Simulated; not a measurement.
The numbers below are computed, except where a source is named.
Species: the cadmium ion Cd23+. Configuration: [Ar] 3d7. Level of theory: scalar-relativistic Kohn-Sham, PBE, spin-polarised, spherical densities, finite nucleus; open shells are filled with parallel spins first (spin-orbit coupling, left out, can overturn this in heavy ions); Fermi nuclear charge, rms radius 4.6087 fm (a radial shooting solver on a logarithmic mesh with Libxc functionals).

Normalised radial functions P(r) = r R(r), r in bohr:

r,3p down,3d up
0.001463,0.0041,0.0000
0.001624,0.0050,0.0000
0.001816,0.0061,0.0000
0.002031,0.0074,0.0000
0.002272,0.0090,0.0001
0.002541,0.0110,0.0001
0.002842,0.0134,0.0001
0.003154,0.0161,0.0001
0.003528,0.0197,0.0002
0.003946,0.0240,0.0002
0.004413,0.0292,0.0003
0.004936,0.0356,0.0004
0.005521,0.0433,0.0006
0.006127,0.0519,0.0008
0.006853,0.0630,0.0011
0.007665,0.0764,0.0015
0.008573,0.0925,0.0021
0.009589,0.1117,0.0029
0.01073,0.1346,0.0039
0.012,0.1617,0.0053
0.01331,0.1912,0.0071
0.01489,0.2282,0.0096
0.01665,0.2711,0.0130
0.01863,0.3206,0.0175
0.02083,0.3769,0.0235
0.0233,0.4404,0.0315
0.02586,0.5055,0.0412
0.02892,0.5819,0.0548
0.03235,0.6636,0.0724
0.03618,0.7485,0.0953
0.04047,0.8340,0.1247
0.04527,0.9159,0.1619
0.05023,0.9843,0.2051
0.05618,1.0435,0.2625
0.06284,1.0804,0.3328
0.07029,1.0863,0.4179
0.07862,1.0525,0.5189
0.08794,0.9702,0.6365
0.09758,0.8444,0.7604
0.1091,0.6517,0.9081
0.1221,0.3997,1.0673
0.1365,0.0937,1.2329
0.1527,-0.2542,1.3974
0.1708,-0.6251,1.5513
0.1911,-0.9943,1.6838
0.212,-1.3105,1.7774
0.2371,-1.5944,1.8358
0.2652,-1.7936,1.8412
0.2967,-1.8888,1.7880
0.3318,-1.8725,1.6762
0.3712,-1.7507,1.5118
0.4118,-1.5600,1.3223
0.4606,-1.2989,1.0941
0.5152,-1.0138,0.8594
0.5763,-0.7382,0.6372
0.6446,-0.4985,0.4431
0.721,-0.3098,0.2867
0.8,-0.1834,0.1780
0.8948,-0.0945,0.0975
1.001,-0.0434,0.0482
1.119,-0.0176,0.0213

3p down: eigenvalue -1329.8 eV, 1 radial node at r = 0.141 bohr, <r> = 0.340 bohr, 90 % of the charge inside 0.508 bohr. 3d up: eigenvalue -1143.3 eV, 0 radial nodes, <r> = 0.310 bohr, 90 % of the charge inside 0.481 bohr.

The run behind this took 0.12 s of wall time on one thread (processor not recorded).
